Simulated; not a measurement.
# Energy profile

The step: C₂H₇B ([CH3][BH][CH3]) + HF → C₂H₆BF ([CH3][B]([CH3])[F]) + H₂; bonds formed: B1–F6, H2–H5; bonds broken: B1–H2, H5–F6 (atoms numbered as in the saddle structure below).

B1  (0.195, 0.197, -0.086)
H2  (1.348, 0.477, -0.689)
C3  (0.430, -0.497, 1.298)
C4  (-0.895, -0.247, -1.120)
H5  (0.962, 1.404, -0.382)
F6  (0.069, 1.868, 0.155)
H7  (1.182, -0.003, 1.916)
H8  (-0.506, -0.531, 1.866)
H9  (0.748, -1.534, 1.153)
H10  (-0.694, -1.265, -1.470)
H11  (-1.880, -0.268, -0.642)
H12  (-0.959, 0.399, -1.998)
(Å)

Electronic energies by CCSD(T) at an estimated basis limit (MP2 extrapolated from triple and quadruple zeta, plus CCSD(T) − MP2 in triple zeta), on PBE0-D4/def2-TZVP structures; C2H8BF, closed shell; no counterpoise correction. Computed with an electronic-structure code (basis: def2-TZVPP and def2-QZVPP); correlated methods freeze the cores. Extrapolation: Hartree–Fock as exp(−7.88 √X), correlation as X^−2.97.

(1) Give the profile in eV, counted from the separated reactants. (Judge from chemistry; the value comes from the calculation.)

T1 diagnostic: at most 0.012. The end structure is not quite a true minimum (one mode of 62i cm⁻¹).

Results:

(1) The calculation gives:
```json
{"point": "separated: C2H7B (linked as [CH3][BH][CH3]; B1, H2, C3, C4, H7, H8, H9, H10, H11, H12; singlet) + HF (H5, F6; singlet)", "eV": "0.000"}
{"point": "start structure", "eV": "-0.135"}
{"point": "saddle", "eV": "0.617"}
{"point": "end structure", "eV": "-1.403"}
{"point": "separated: C2H6BF (linked as [CH3][B]([CH3])[F]; B1, C3, C4, F6, H7, H8, H9, H10, H11, H12; singlet) + H2 (H2, H5; singlet)", "eV": "-1.371"}
```

For scale, one of the runs: CCSD(T)/def2-TZVPP, 236 basis functions (an equivalent command: `dft run in.yaml --threads 4`). Hardware: 4 CPU threads, shared host. Wall time 28 s; peak host memory 5 GiB.
